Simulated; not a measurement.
Removal energies from the berkelium ion Bk9+, [Rn] 5f2, by Delta-SCF beside the eigenvalue of the level emptied. Method: scalar-relativistic Kohn-Sham, PBE, spin-polarised, spherical densities, finite nucleus; Fermi nuclear charge, rms radius of each element as measured or else 0.836 A^(1/3) + 0.57 fm; computed with a radial shooting solver on a logarithmic mesh with Libxc functionals. Open shells are filled with parallel spins first.

[
 {"removed from": "6p", "final configuration": "[Hg] 5f2 6p5", "Delta-SCF (eV)": "152.07", "-eigenvalue (eV)": "144.53"},
 {"removed from": "5f", "final configuration": "[Rn] 5f1", "Delta-SCF (eV)": "154.36", "-eigenvalue (eV)": "143.72"},
 {"removed from": "6s", "final configuration": "[Xe] 4f14 5d10 5f2 6s1 6p6", "Delta-SCF (eV)": "193.14", "-eigenvalue (eV)": "184.55"},
 {"removed from": "5d", "final configuration": "[Xe] 4f14 5d9 5f2 6s2 6p6", "Delta-SCF (eV)": "281.84", "-eigenvalue (eV)": "269.75"}
]

Run times: 5 timed runs behind this took 0.31 to 0.34 s of wall time each (median 0.33 s), on one thread (processor not recorded).
